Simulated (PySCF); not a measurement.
In(H)2(Me)(NH3) (CH₈InN), SMILES N.[CH3][InH2] (of its parts, which are bonded in the computed structure), neutral, multiplicity 1.

Geometry: PBE-D3(BJ)/def2-SVP. The structure was generated by enumeration; whether it is a known compound was not checked. The def2 effective core potentials stand for the cores of In; spin–orbit coupling is left out.

Computed with PySCF with PBE-D3(BJ)/def2-SVP.

Frequencies are harmonic and unscaled.

Computed harmonic wavenumbers and intensities:
| mode | ν (cm⁻¹) | IR (km/mol) | moving atoms (share of kinetic energy) |
|---|---|---|---|
| 1 | 46 | 0.0 | H 98 % |
| 2 | 62 | 0.1 | H 98 % |
| 3 | 93 | 2.6 | C 34 %, H 31 %, N 25 %, In 10 % |
| 4 | 267 | 13.0 | N 70 %, H 17 %, In 13 % |
| 5 | 269 | 5.4 | H 98 % |
| 6 | 327 | 26.1 | H 98 % |
| 7 | 416 | 23.4 | H 88 % |
| 8 | 468 | 40.4 | C 64 %, H 24 %, In 11 % |
| 9 | 543 | 38.1 | H 86 %, N 13 % |
| 10 | 562 | 97.4 | H 92 % |
| 11 | 591 | 172.0 | H 97 % |
| 12 | 671 | 89.8 | H 83 %, C 15 % |
| 13 | 694 | 75.4 | H 82 %, C 16 % |
| 14 | 1099 | 101.4 | H 83 %, N 17 % |
| 15 | 1131 | 0.1 | H 82 %, C 18 % |
| 16 | 1385 | 1.4 | H 95 % |
| 17 | 1390 | 0.1 | H 95 % |
| 18 | 1580 | 14.3 | H 95 % |
| 19 | 1581 | 12.4 | H 95 % |
| 20 | 1663 | 378.4 | H 99 % |
| 21 | 1669 | 171.7 | H 100 % |
| 22 | 2972 | 17.5 | H 97 % |
| 23 | 3076 | 10.3 | H 91 %, C 9 % |
| 24 | 3079 | 14.2 | H 91 %, C 9 % |
| 25 | 3395 | 9.8 | H 98 % |
| 26 | 3524 | 28.5 | H 92 %, N 8 % |
| 27 | 3525 | 30.0 | H 92 %, N 8 % |
